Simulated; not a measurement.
Spin states of RhS, started linear. Each multiplicity (2, 4, 6) was relaxed separately from this start (or a copy with other small noise):

```xyz
2

Rh     0.0401     0.0116    -1.1113
S     -0.0401    -0.0116     1.1113
```

Charge 0. Energies are electronic, without zero-point terms. Only these multiplicities were tried. The multiplicity alone is fixed; the spatial state is the one that the search reached.

Results with r2SCAN/def2-TZVP with def2 ECPs (unrestricted):

```csv
state,ΔE (kcal/mol),<S²>,point group,bonding,Hessian
doublet,4.8,1.77,C∞v,same bonds,minimum
quartet,0.0,3.76,C∞v,same bonds,minimum
sextet,34.6,8.76,C∞v,same bonds,minimum
```

- doublet: Bonds (Å): Rh1–S2 2.046.
- quartet: Bond lengths (Å): Rh1–S2 2.062.
- sextet: Bond lengths (Å): Rh1–S2 2.167.

Spin–orbit coupling is left out, which matters for heavy atoms.
doublet: <S²> is 1.77 against 0.75 for a pure state, so the energy is that of a mixture of spin states.
